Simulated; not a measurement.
A further run on cis-Ni(MeOH)2(malonaldehydate)2 (C₈H₁₄NiO₆).

```yaml
crystal:
  periodic: [false, false, false]
  atoms:
    - {symbol: C, position_ang: [0.467010, -1.044795, 2.837505]}
    - {symbol: C, position_ang: [2.821651, 1.082461, 0.475542]}
    - {symbol: C, position_ang: [-2.797980, 0.947362, -0.062542]}
    - {symbol: C, position_ang: [-2.383725, 2.283973, -0.209157]}
    - {symbol: C, position_ang: [-1.038370, 2.717978, -0.164754]}
    - {symbol: C, position_ang: [-0.125275, -2.731502, -1.008121]}
    - {symbol: C, position_ang: [-0.165163, -2.313641, -2.358642]}
    - {symbol: C, position_ang: [-0.031699, -0.980180, -2.787314]}
    - {symbol: Ni, position_ang: [-0.054796, -0.000698, -0.055290]}
    - {symbol: O, position_ang: [-0.248664, -0.056690, 2.092987]}
    - {symbol: O, position_ang: [2.093925, 0.078802, -0.235704]}
    - {symbol: O, position_ang: [-2.070943, -0.090207, 0.093528]}
    - {symbol: O, position_ang: [0.003140, 2.008711, -0.034224]}
    - {symbol: O, position_ang: [-0.010548, -2.008825, 0.025975]}
    - {symbol: O, position_ang: [0.106173, 0.067467, -2.071255]}
    - {symbol: H, position_ang: [-1.181790, -0.346693, 1.989341]}
    - {symbol: H, position_ang: [0.094396, -1.098084, 3.883881]}
    - {symbol: H, position_ang: [1.528532, -0.730127, 2.863754]}
    - {symbol: H, position_ang: [0.406280, -2.042056, 2.354472]}
    - {symbol: H, position_ang: [1.993435, 0.358574, -1.172178]}
    - {symbol: H, position_ang: [3.869973, 1.144524, 0.109843]}
    - {symbol: H, position_ang: [2.843982, 0.778343, 1.540189]}
    - {symbol: H, position_ang: [2.327426, 2.073301, 0.401663]}
    - {symbol: H, position_ang: [-3.903270, 0.766898, -0.069354]}
    - {symbol: H, position_ang: [-3.162621, 3.050203, -0.334457]}
    - {symbol: H, position_ang: [-0.873801, 3.823060, -0.250191]}
    - {symbol: H, position_ang: [-0.197092, -3.835529, -0.831471]}
    - {symbol: H, position_ang: [-0.275616, -3.090263, -3.129447]}
    - {symbol: H, position_ang: [-0.034590, -0.812369, -3.894590]}
basis:
  gaussian: {orbitals: 6-31G}
magnetization: {spin_polarized: true, initial_magnetization: 2}
hamiltonian: {xc: {name: wB97X-V}}
scf: {lower_state_search: full}
output: {forces: true}
```

```sh
$ dft run in.yaml --threads 2 --pin off --events-out ev --progress --plain --max-ram 22528MiB --backend cuda --devices 0, --max-vram 18GiB
```

It prints (some lines left out):

```
Functional definition: wB97X-V
2188 factors; integrals over basis functions are off by at most 2.4e-4 eV
757 factors; integrals over basis functions are off by at most 3.6e-6 eV
mean field evaluation 1: about -61808.8096 eV, gradient 6.8e1 eV
mean field evaluation 2: about -61809.2055 eV, gradient 6.8e1 eV
mean field evaluation 4: about -61807.8454 eV, gradient 8.5e1 eV
mean field evaluation 8: about -61828.7032 eV, gradient 1.2e0 eV
mean field evaluation 16: about -61828.7318 eV, gradient 4.4e-2 eV
mean field evaluation 32: about -61828.7319 eV, gradient 3.2e-4 eV
mean field evaluation 64: about -61761.2830 eV, gradient 1.2e2 eV
mean field evaluation 96: about -61802.8322 eV, gradient 2.7e1 eV
mean field evaluation 128: about -61825.9609 eV, gradient 1.5e0 eV
mean field evaluation 160: about -61826.3617 eV, gradient 1.5e1 eV
mean field evaluation 192: about -61828.6536 eV, gradient 2.3e0 eV
mean field -61828.73193198 eV, -2272.1639894806 hartree, gradient 3.1e-5 eV, S^2 2.002206; 11 other end points of the search recorded, 0 dependent functions left out
reference -61828.73192913 eV, -2272.1639893757 hartree; 70, 68 occupied and 113, 115 virtual orbitals, 2188 factors
Total energy: -61828.73192913 eV, -2272.1639893757 hartree
Atom 0 at     0.467010    -1.044795     2.837505 Å, force     1.117594    -0.998019     0.937847 eV/Å
Atom 1 at     2.821651     1.082461     0.475542 Å, force     0.918612     1.019524     1.114118 eV/Å
Atom 2 at    -2.797980     0.947362    -0.062542 Å, force    -1.397123     1.212674    -0.226644 eV/Å
Atom 3 at    -2.383725     2.283973    -0.209157 Å, force    -0.136088    -0.000267     0.048975 eV/Å
Atom 4 at    -1.038370     2.717978    -0.164754 Å, force    -1.079646     1.309454    -0.221460 eV/Å
Atom 5 at    -0.125275    -2.731502    -1.008121 Å, force    -0.185442    -1.323886    -1.067072 eV/Å
Atom 6 at    -0.165163    -2.313641    -2.358642 Å, force     0.050412     0.000541    -0.137870 eV/Å
Atom 7 at    -0.031699    -0.980180    -2.787314 Å, force    -0.216951    -1.232939    -1.384952 eV/Å
Atom 8 at    -0.054796    -0.000698    -0.055290 Å, force     0.281887     0.002785     0.282652 eV/Å
Atom 9 at    -0.248664    -0.056690     2.092987 Å, force    -0.753595     0.074889    -0.827658 eV/Å
Atom 10 at     2.093925     0.078802    -0.235704 Å, force    -0.821381    -0.093348    -0.754776 eV/Å
Atom 11 at    -2.070943    -0.090207     0.093528 Å, force     0.940736    -0.641783     0.220971 eV/Å
Atom 12 at     0.003140     2.008711    -0.034224 Å, force     0.706671    -0.843446     0.089193 eV/Å
Atom 13 at    -0.010548    -2.008825     0.025975 Å, force     0.071620     0.854523     0.700071 eV/Å
Atom 14 at     0.106173     0.067467    -2.071255 Å, force     0.209859     0.658005     0.935710 eV/Å
Atom 15 at    -1.181790    -0.346693     1.989341 Å, force    -0.085545     0.285431     0.079392 eV/Å
Atom 16 at     0.094396    -1.098084     3.883881 Å, force     0.135187     0.057579    -0.501289 eV/Å
Atom 17 at     1.528532    -0.730127     2.863754 Å, force    -0.521538    -0.119251    -0.035069 eV/Å
Atom 18 at     0.406280    -2.042056     2.354472 Å, force    -0.013851     0.521636     0.183501 eV/Å
Atom 19 at     1.993435     0.358574    -1.172178 Å, force     0.082588    -0.284460    -0.086296 eV/Å
Atom 20 at     3.869973     1.144524     0.109843 Å, force    -0.501282    -0.062321     0.131941 eV/Å
Atom 21 at     2.843982     0.778343     1.540189 Å, force    -0.032735     0.113787    -0.521902 eV/Å
Atom 22 at     2.327426     2.073301     0.401663 Å, force     0.189280    -0.518786    -0.007354 eV/Å
Atom 23 at    -3.903270     0.766898    -0.069354 Å, force     0.676847     0.124266    -0.012904 eV/Å
Atom 24 at    -3.162621     3.050203    -0.334457 Å, force     0.379728    -0.376171     0.059214 eV/Å
Atom 25 at    -0.873801     3.823060    -0.250191 Å, force    -0.104095    -0.680377     0.059157 eV/Å
Atom 26 at    -0.197092    -3.835529    -0.831471 Å, force     0.045777     0.675627    -0.110341 eV/Å
Atom 27 at    -0.275616    -3.090263    -3.129447 Å, force     0.051969     0.381277     0.375548 eV/Å
Atom 28 at    -0.034590    -0.812369    -3.894590 Å, force    -0.009496    -0.116945     0.677296 eV/Å
Dipole moment:     0.214353     0.002974     0.216170 e Å
```

It took 28 s on 2 threads of AMD EPYC 7R13 on a shared host and a share (18 GiB) of an NVIDIA H100 80GB HBM3, peak host memory 1.4 GiB.

The 6-31G sets use Cartesian d functions.
